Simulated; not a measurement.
Results of a calculation; reference values are marked as such.
Species: Lr. Configuration: [Rn] 5f14 7s2 7p1 (the NIST ground configuration).

Level of theory: scalar-relativistic Kohn-Sham, BLYP, spin-polarised, spherical densities, finite nucleus; open shells are filled with parallel spins first (spin-orbit coupling, left out, can overturn this in heavy ions); Fermi nuclear charge, rms radius 5.95 fm (estimated from 0.836 A^(1/3) + 0.57 fm) (a radial shooting solver on a logarithmic mesh with Libxc functionals).

Energy parts (eV):
| part | energy |
|---|---|
| total | -1020247.89 |
| kinetic | 1268256.94 |
| electron-nucleus | -2645645.73 |
| Hartree | 373012.97 |
| exchange-correlation | -15872.06 |

Orbitals (lengths in bohr, moments of r in powers of bohr):
orbital  occ.  eigenvalue (eV)      <r>   <1/r>       <r^4>
1s up       1        -153761.7  0.01143   153.0   1.044e-07
1s down     1        -153761.7  0.01143   153.0   1.044e-07
2s up       1        -30088.67  0.04790   36.15  0.00001344
2s down     1        -30088.67  0.04790   36.15  0.00001344
2p up       3        -23835.02  0.04633   27.99  0.00001403
2p down     3        -23835.02  0.04633   27.99  0.00001403
3s up       1        -7861.939   0.1241   13.14   0.0004733
3s down     1        -7861.938   0.1241   13.14   0.0004733
3p up       3        -6168.745   0.1312   10.90   0.0006257
3p down     3        -6168.743   0.1312   10.90   0.0006257
3d up       5        -4950.366   0.1201   9.953   0.0004929
3d down     5        -4950.364   0.1201   9.953   0.0004929
4s up       1        -2130.206   0.2658   5.762    0.009062
4s down     1        -2130.204   0.2658   5.762    0.009062
4p up       3        -1579.944   0.2917   4.888     0.01350
4p down     3        -1579.942   0.2917   4.888     0.01350
4d up       5        -1115.609   0.3012   4.402     0.01650
4d down     5        -1115.606   0.3012   4.402     0.01650
4f up       7        -655.1610   0.2897   4.060     0.01620
4f down     7        -655.1586   0.2897   4.060     0.01620
5s up       1        -499.9257   0.5352   2.686      0.1428
5s down     1        -499.9208   0.5352   2.686      0.1428
5p up       3        -321.6997   0.6102   2.260      0.2479
5p down     3        -321.6956   0.6102   2.260      0.2479
5d up       5        -160.3442   0.7019   1.904      0.4690
5d down     5        -160.3386   0.7019   1.904      0.4690
5f up       7         -14.0577   0.9912   1.346       3.118
5f down     7         -14.0450   0.9908   1.346       3.099
6s up       1         -73.0059    1.173   1.137       3.413
6s down     1         -72.9859    1.173   1.137       3.413
6p up       3         -32.1570    1.505  0.8594       10.02
6p down     3         -32.1371    1.505  0.8596       9.987
7s up       1          -6.5516    3.329  0.3759       247.6
7s down     1          -6.3079    3.298  0.3803       239.9
7p up       1          -1.8833    5.222  0.2376        1665
7p down     0          -1.5578    5.346  0.2338        1916

The highest occupied level is 7p up at -1.883 eV. Spin moment in Bohr magnetons: 1. The electron density at the nucleus is 1.783e+07 e/bohr^3 (large components only). Summed over all electrons, <r^2> = 103.7 bohr^2, which gives a Langevin (diamagnetic) susceptibility term of -82.2 x 10^-6 cm^3/mol. For comparison, the ionisation energy in NIST's Atomic Spectra Database is 4.96 eV (measured). In exact Kohn-Sham theory the highest level is minus the ionisation energy, but local and semilocal functionals leave it too shallow, through self-interaction and a potential that decays too fast; potentials with the right tail come closer. The density falls to 0.001 e/bohr^3 at r = 5.26 bohr. The spin density at the nucleus is -15.73 e/bohr^3 (1s -0.25, 2s 0.07, 3s 0.09, 4s 0.03, 5s 0.14, 6s -0.20, 7s -15.60).

Run time: the calculation behind this needed 0.42 s (wall time) on one thread (processor not recorded).
